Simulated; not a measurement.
A set of 12 reactions (ligand exchange), with CCSD(T)/CBS values in kJ/mol:

```tsv
reaction	ΔE
`[SiH3][O][Cd][Br]` + `CO[SiH](O)Br` → `CO[SiH](Br)O[SiH3]` + `[OH][Cd][Br]`	1.4
`C[CH2][GaH][CH3]` + `CCNC` → `CC[N](C)[GaH][CH3]` + `CC`	-77.8
`O=C=NB(Cl)Cl` + CH₃OH → `COB(Cl)Cl` + `N=C=O`	-41.5
`N/C(O)=[N]\[AlH2]` + `C[Si](O)(F)Cl` → `C[Si](F)(Cl)[O][AlH2]` + `N=C(N)O`	-56.6
`F[SiH2]C1CO1` + `NCF` → `FCN[SiH2]F` + `C1CO1`	-68.0
`O=C=NB(Cl)Cl` + `C[SeH]` → `C[Se]B(Cl)Cl` + `N=C=O`	18.3
`[SiH3]C1=CC1` + `C[SiH2][AlH][OH]` → `C[SiH2][AlH][O][SiH3]` + `C1=CC1`	-82.3
`O[SiH](F)CS` + `C[SiH](O)O` → `C[Si@H](O)O[Si@@H](O)F` + CH₃SH	-141.3
`F[B](F)[AlH2]` + `N[SiH3]` → `FB(F)N[SiH3]` + `[AlH3]`	-140.7
`CN([SiH2]F)[SiH2]Cl` + CH₃OH → `CO[SiH2]Cl` + `CN[SiH2]F`	-38.7
`[F][Al]1[CH]=[C]1[SiH3]` + `C=C(S)Cl` → `C=C(Cl)S[SiH3]` + `[F][Al]1[CH]=[CH]1`	-42.9
`[AlH2][CH2][GeH3]` + `OCS[SiH3]` → `[AlH2][O]CS[SiH3]` + `[CH3][GeH3]`	-152.6
```

Calculated with an electronic-structure code (gas phase, PBE0-D4/def2-TZVP geometries, no zero-point term in ΔE). CCSD(T)/CBS is the MP2 limit (def2-TZVPP, def2-QZVPP) plus CCSD(T) − MP2 in def2-TZVPP, frozen cores. This one scheme is used for every species. DFT in def2-TZVPP. Elements past krypton have def2 core potentials. For Br, Cd, Ga, Ge, Se outer-core shells are correlated without core-valence functions, which leaves a few kJ/mol of doubt a bond. Scalar relativity is left out up to krypton. One conformer a species, not always the lowest. Close contacts that the SMILES don't draw, and that count in the energies: S···Al 2.50 Å in `[AlH2][O]CS[SiH3]`.

Q: Give the mean, mean absolute and largest difference (level minus CCSD(T)/CBS, kJ/mol) for: PBE-D4, r2SCAN-D4, PBE0-D4, ωB97M-V, B2PLYP, PBE0, HF/def2-TZVPP, MP2/def2-TZVPP, SCS-MP2/def2-TZVPP, CCSD/def2-TZVPP, CCSD(T)/def2-TZVPP, HF/def2-QZVPP, MP2/def2-QZVPP, MP2/CBS(def2). (An estimate is asked.)

A: Computed: 
```csv
level,mean,mean absolute,largest
PBE-D4,5.8,6.1,14.8
r2SCAN-D4,0.3,3.1,-8.9
PBE0-D4,3.8,4.1,9.3
ωB97M-V,1.3,2.7,9.6
B2PLYP,0.8,3.2,11.6
PBE0,5.3,6.0,10.5
HF/def2-TZVPP,-1.7,13.2,33.2
MP2/def2-TZVPP,-0.6,2.8,-7.7
SCS-MP2/def2-TZVPP,-0.8,3.4,-6.9
CCSD/def2-TZVPP,0.1,3.3,9.8
CCSD(T)/def2-TZVPP,0.3,1.7,5.0
HF/def2-QZVPP,-2.5,13.7,33.9
MP2/def2-QZVPP,-1.1,2.4,-6.1
MP2/CBS(def2),-0.9,2.5,-5.2
```

The largest T1 diagnostic in the set is 0.018, for `N=C=O` (customary mark 0.02).

CCSD(T)/CBS is a level of theory with its own doubt, and the functionals carry their triple-zeta basis error, so these figures describe this set and don't rank the functionals.

Wall-clock times of runs on species here (4 to 18 atoms): PBE-D4/def2-TZVPP single point (45 runs), 0.35 to 8.5 s each on 2 to 4 threads, plus one NVIDIA H100 GPU for 4 of the runs; B97M-V/def2-TZVPP single point (33 runs), 0.8 to 17 s each on 2 to 4 threads, plus one NVIDIA H100 GPU for one of the runs; PBE0-D4/def2-TZVP relaxation (45 runs), 1.1 s to 4.5 min each on 2 to 4 threads, plus one NVIDIA H100 GPU for 5 of the runs; PBE0-D4/def2-TZVP vibrational analysis (32 runs), 6 s to 3.5 min each on 2 to 4 threads. They ran on various AMD EPYC, Arm Neoverse and Intel Xeon processors (where recorded). Some hosts and some GPUs were shared, and the program was a development build.
